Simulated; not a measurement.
`[SiH3][O][ZnH]` + `NC[SiH3]` → `N[CH]([SiH3])[ZnH]` + `O[SiH3]`  (formal exchange of groups at a Zn–O bond)

Program: an electronic-structure code. Geometries: PBE0-D4/def2-TZVP. ΔE: electronic, gas phase. CCSD(T)/CBS adds triple-zeta CCSD(T) − MP2 to the extrapolated MP2 energy (def2 sets, frozen cores). Scalar relativity is left out up to krypton. One conformer a species, not always the lowest.

`[SiH3][O][ZnH]`:

Cartesian coordinates in Å:
```
Si 0.984 0.556 0.216
O -0.397 0.058 -0.463
Zn -1.832 -0.966 -0.496
H 0.795 0.899 1.657
H 1.487 1.768 -0.486
H 2.039 -0.497 0.141
H -3.075 -1.818 -0.569
```

`NC[SiH3]`:

```xyz
10

N     0.894   -1.156    0.394
C    -0.365   -0.421    0.443
Si   -0.199    1.208   -0.487
H     1.134   -1.399   -0.559
H     0.835   -2.022    0.916
H    -0.588   -0.173    1.486
H    -1.240   -0.972    0.063
H     0.265    0.939   -1.877
H     0.784    2.103    0.176
H    -1.520    1.892   -0.555
```

`N[CH]([SiH3])[ZnH]`:

```xyz
11

N     0.980    0.324    1.262
C     0.390    0.394   -0.090
Si   -1.471    0.293    0.007
Zn    1.077   -0.932   -1.387
H     0.738   -0.543    1.725
H     1.991    0.372    1.239
H     0.597    1.390   -0.502
H    -2.085    1.359    0.847
H    -1.880   -1.023    0.583
H    -2.029    0.378   -1.374
H     1.691   -2.013   -2.309
```

`O[SiH3]`:

Z-matrix (Å, degrees):
```
Si
O 1 1.648
H 1 1.489 2 111.7
H 1 1.489 2 111.7 3 120.9
H 1 1.481 2 105.9 3 -119.6
H 2 0.957 1 117.9 3 -60.5
```

| level | ΔE (kcal/mol) |
| --- | --- |
| HF/def2-TZVPP | 32.5 |
| CCSD/def2-TZVPP | 26.9 |
| HF/CBS(def2) | 33.4 |
| CCSD/CBS(def2) | 26.7 |

Question: What does CCSD(T)/CBS give? (An estimate is asked.)

Answer: Computed: +25.5 kcal/mol. The listed levels differ from it by 7.0, 1.4, 7.9, 1.2 kcal/mol.

Largest T1 diagnostic among the species: 0.016.

In def2-TZVPP, CCSD(T) changes the Hartree–Fock value by −6.8 kcal/mol (the triples alone add −1.2 kcal/mol) and MP2 changes it by −7.1 kcal/mol. The D4 term adds −1.0 kcal/mol with B3LYP and −0.5 kcal/mol with PBE0; it sums over pairs of atoms, weighted by their polarisabilities, and B3LYP, whose exchange is more repulsive, gets the larger term. From PBE to PBE0 (25 % exact exchange), in def2-TZVPP and without D4, ΔE moves by +2.0 kcal/mol.

B3LYP here is the variant with VWN-RPA as its local correlation; programs differ in this.

CCSD(T)/CBS has its own doubt, a few kJ/mol, so smaller differences from it don't rank the levels.

Wall times of runs on species here (6 to 11 atoms): PBE0-D4/def2-TZVPP single point (4 runs), 1 to 4 s each on 2 to 4 threads; PBE0-D4/def2-TZVP relaxation (4 runs), 6 to 33 s each on 2 to 4 threads; CCSD(T)/def2-TZVPP single point (2 runs), 5.5 to 38 s each on 2 threads; PBE0-D4/def2-TZVP vibrational analysis (3 runs), 22 to 81 s each on 2 to 4 threads. They ran on Arm Neoverse V1 or Arm Neoverse V2 (where recorded). Some hosts were shared with other jobs. The program was a development build.
